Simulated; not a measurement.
C$_{3}$H$_{5}$AlF$_{2}$, SMILES `C=C[CH2][Al]([F])[F]`. Charge 0, multiplicity 1.

Z-matrix (Å, degrees):
```
C
C 1 1.492
Al 1 2.319 2 56.2
C 1 1.343 2 125.0 3 -65.3
H 1 1.088 2 116.5 3 104.7
H 2 1.085 1 113.8 3 -121.0
H 2 1.091 1 113.3 3 110.1
F 3 1.645 1 108.4 2 118.4
F 3 1.646 1 120.2 2 -102.2
H 4 1.087 1 121.8 2 -9.8
H 4 1.082 1 121.1 2 172.9
```

Question: List the harmonic frequencies (cm⁻¹, unscaled) at PBE0-D4/def2-TZVP. (Best estimate.)

Answer: the program gave: 63, 99, 159, 210, 234, 253, 422, 567, 655, 731, 815, 914, 925, 942, 985, 1007, 1057, 1196, 1322, 1430, 1453, 1653, 3107, 3146, 3152, 3200, 3251.

Question: Is this a minimum?

Answer: Yes, all 27 modes are real.

Question: Give the ideal-gas thermochemistry at 298.15 K and 1 bar (rigid rotor, harmonic oscillator; point group C1, symmetry number 1).

Answer: Zero-point energy 197.1 kJ/mol; H(298) − E = 219.5 kJ/mol; entropy 360.8 J/(mol·K), of which translation 167.0, rotation 114.4, vibration 79.3; G(298) − E = 112.0 kJ/mol. Modes under 100 cm⁻¹ are hindered rotations or soft bends, so the harmonic entropy is rough.

Question: And at 400, 500, 600, 800 and 1000 K?

Answer: 
```csv
T (K),H − E (kJ/mol),S (J/mol/K),G − E (kJ/mol)
400,232.2,397.2,73.3
500,246.7,429.5,32.0
600,262.8,458.7,-12.5
800,298.5,510.0,-109.5
1000,337.7,553.6,-215.9
```

Wall times of runs on this molecule (11 atoms): PBE0-D4/def2-TZVP relaxation, 45 s; PBE0-D4/def2-TZVP vibrational analysis, 2.7 min. They ran on 4 threads of Arm Neoverse V2. The hosts were shared, so the times are rough. The program was a development build.
